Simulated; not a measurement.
The numbers below are computed, except where a source is named.
Species: Sb II. Configuration: [Kr] 4d10 5s2 5p2. Level of theory: scalar-relativistic Kohn-Sham, BLYP, spin-polarised, spherical densities, finite nucleus; open shells are filled with parallel spins first (spin-orbit coupling, left out, can overturn this in heavy ions); Fermi nuclear charge, rms radius 4.6802 fm (a radial shooting solver on a logarithmic mesh with Libxc functionals).

Normalised radial functions P(r) = r R(r), r in bohr:

r	4p up	5s down	5p down
0.002725	0.0063	0.0470	0.0018
0.004198	0.0134	0.0646	0.0039
0.006466	0.0283	0.0844	0.0083
0.00996	0.0585	0.1014	0.0171
0.01546	0.1174	0.1038	0.0343
0.02382	0.2160	0.0726	0.0630
0.03669	0.3505	-0.0084	0.1021
0.05652	0.4553	-0.1210	0.1323
0.08705	0.3631	-0.1701	0.1045
0.1352	-0.0939	-0.0233	-0.0300
0.2082	-0.6337	0.2237	-0.1845
0.3207	-0.4568	0.1546	-0.1177
0.494	0.6076	-0.2822	0.1988
0.767	1.2488	-0.2876	0.2752
1.181	0.7589	0.3785	-0.1654
1.82	0.1834	0.7856	-0.6172
2.803	0.0148	0.5318	-0.6176
4.353	0.0002	0.1483	-0.2982
6.705	0.0000	0.0139	-0.0615

4p up: eigenvalue -109.96 eV, 2 radial nodes at r = 0.126, 0.395 bohr, <r> = 0.852 bohr, 90 % of the charge inside 1.25 bohr. 5s down: eigenvalue -19.847 eV, 4 radial nodes at r = 0.0354, 0.141, 0.378, 0.946 bohr, <r> = 2.15 bohr, 90 % of the charge inside 3.16 bohr. 5p down (empty): eigenvalue -11.186 eV, 3 radial nodes at r = 0.125, 0.383, 1.04 bohr, <r> = 2.71 bohr, 90 % of the charge inside 4.06 bohr.

The run behind this took 0.34 s of wall time on one thread (processor not recorded).
